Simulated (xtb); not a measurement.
ClCu, charge -1, doublet, at a GFN2-xTB geometry (such geometries of metal compounds can be far from the true shape) (the multiplicity is a formal guess).

The xtb input:
```
$ xtb mol.xyz --gfn 2 --chrg -1 --uhf 1 --alpb hexane --json

# file mol.xyz
2

Cu    -0.00000000    -0.00000000    -0.78939767
Cl     0.00000000     0.00000000     1.34661955
```

**Question.** What does this run give for the partial charges in atom order, total energy?

**Answer.** 
The partial charges in atom order is Cu1 -0.36, Cl2 -0.64. The total energy is -8.6336 Eh.
